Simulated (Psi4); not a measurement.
The Psi4 input:
```
memory 2 GB

molecule mol {
0 2
C     1.193090   -0.369288   -0.015504
C    -0.009327    0.480457   -0.155508
O    -1.205830   -0.086200    0.224876
H    -1.930074    0.518022    0.038963
H    -0.038985    1.281061   -0.877839
H     2.076997    0.248793    0.134788
H     1.065347   -1.035117    0.834592
H     1.370775   -0.990167   -0.903437
}

set {
  basis 6-31g*
  reference uhf
  stability_analysis follow
  scf_type pk
}

energy('scf')
print_variables()
```

Q: Predict the <S^2> from HF/6-31G* (Psi4 1.11).

A: 0.762

Q: Estimate the nuclear repulsion energy that HF/6-31G* returns for this input.

A: 74.9131 Eh

Q: What is the computed number of basis functions (HF/6-31G*)?

A: 55

Q: What is the computed total energy (HF/6-31G*)?

A: -153.4498 Eh

Q: Give the dipole moment at the level HF/6-31G*.

A: 1.61 D

These values belong to the state on which the SCF converged, which isn't shown to be the lowest.
